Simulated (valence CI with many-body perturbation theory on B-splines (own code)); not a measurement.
# Sensitivity of CI+MBPT for Cm LXXVI

Computed by relativistic CI+MBPT: three valence electrons over a frozen Dirac-Fock core [Ar], radial functions for each j: 6 s, 6 p, 5 d, 5 f, 1 g, with the one-electron correlation potential Σ1, the two-electron term Σ2, the three-electron term Σ3, Breit, model QED; selected CI, second order for the rest, scaled by the run's own slope (own B-spline code, finite nucleus).

The last digits are not significant, and no measured levels were compared; by estimate large intervals hold to a few tenths of a per cent, small ones and those within an open d or f shell to about a per cent. Only levels of the ground parity were solved; by the run's estimate the other parity begins above the list, which can be wrong where configurations are misplaced.

The reference run has the lowest level (3d3/2^3) J=3/2 and an ionisation energy of 9817.07 eV. Its largest variational space holds 2009 state functions.

Levels are named by their leading jj configuration (3d3/2^4 stands for four electrons in 3d with j = 3/2), which in mixed levels can hold well under half, so a name can repeat and another be missing. Letters in brackets count levels of one name in rising energy.

Changed runs:
A. size limit of the variational space 10000 → 6000; lowest core n in screening and Σ2 1 → 2
B. lowest core n in screening and Σ2 1 → 2
C. lowest core n in screening and Σ2 1 → 1
D. factor on the speed of light 1 → 1.1 (bad on purpose)

Excitation energies of the reference run in cm⁻¹, and shifts in cm⁻¹:

```csv
Level,Reference,A,B,C,D
(3d3/2^2 3d5/2) J=5/2 [a],1926380,+0.3,+0.3,0,-362277
(3d3/2^2 3d5/2) J=3/2,1993230,+1.0,+1.0,0,-362584
(3d3/2^2 3d5/2) J=9/2,2020250,+0.8,+0.8,0,-356173
(3d3/2^2 3d5/2) J=7/2,2036420,+1.0,+1.0,0,-359694
(3d3/2^2 3d5/2) J=1/2,2053790,+1.4,+1.4,0,-362167
(3d3/2^2 3d5/2) J=5/2 [b],2338780,+3.5,+3.5,0,-367286
Ionisation energy (eV),9817.07,+0.00016,+0.00016,0,-40.67
```

No effect on these energies: C.

Time and hardware: 5 timed runs behind this took 21 to 24 s of wall time each (median 23 s), on one thread of Arm Neoverse N1. The hosts were shared with other jobs, which can slow a run.
